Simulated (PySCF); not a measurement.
**At(2+): excitation energy**

At(2+) [Xe] 4f14 5d10 6s2 6p3 (4S) → At(2+) [Xe] 4f14 5d10 6s2 6p2 6d1 (high-spin determinant), as a difference of total energies. Calculation: PySCF 2.14, in aug-cc-pVQZ-PP with ECP60MDF; scalar relativity through the core potential. Correlated levels: valence: 5s2 5p6 5d10 frozen. The calculations carry no spin-orbit coupling.

| method | excitation energy (eV) |
| --- | --- |
| UHF | 14.291 |
| MP2 (valence) | 14.096 |
| SCS-MP2 (valence) | 14.122 |
| CCSD (valence) | 14.128 |
| CCSD(T) (valence) | 13.477 |

Q: How much does correlation contribute at CCSD(T) (valence)?

A: 13.477 − (14.291) = -0.814 eV, measured against UHF.

Spin-orbit coupling is strong in these open shells (close to jj coupling). The scalar numbers leave it out and a first-order estimate fails, so it can dominate the gap to the real levels.

The promoted electron is Rydberg-like, and one or two diffuse shells describe it only roughly, which tends to raise the upper state.

The coupled-cluster amplitudes are large for the upper state (T1 above 0.03 or a double amplitude above 0.15), so a single reference is strained.

One determinant can mix LS terms or lose the atom's symmetry, so its energy needn't be that of a pure term.
